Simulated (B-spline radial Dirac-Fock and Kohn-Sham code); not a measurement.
In the model described below, an N6 (4f5/2) vacancy in the Db³⁺ ion in the configuration [Rn] 5f14 6d2 (predicted ground configuration), lives for 0.56 fs, which corresponds to a natural width of 1.17 eV. Out of 1000 such holes, about 0.35 decay by emitting a photon and the rest by ordinary Auger emission. The strongest X-ray line is N6-O4 at 546.2 eV, with 92 % of the radiative rate. The strongest electron group is N6-O6O7 near 652 eV, with 15 % of the non-radiative rate.

Method: a relativistic independent-particle model: LDA orbitals of the hole state, radiative multipoles to third order, Auger rates from the Coulomb interaction with a continuum orbital, Dirac-Fock energies. Computed with a B-spline atomic structure program.
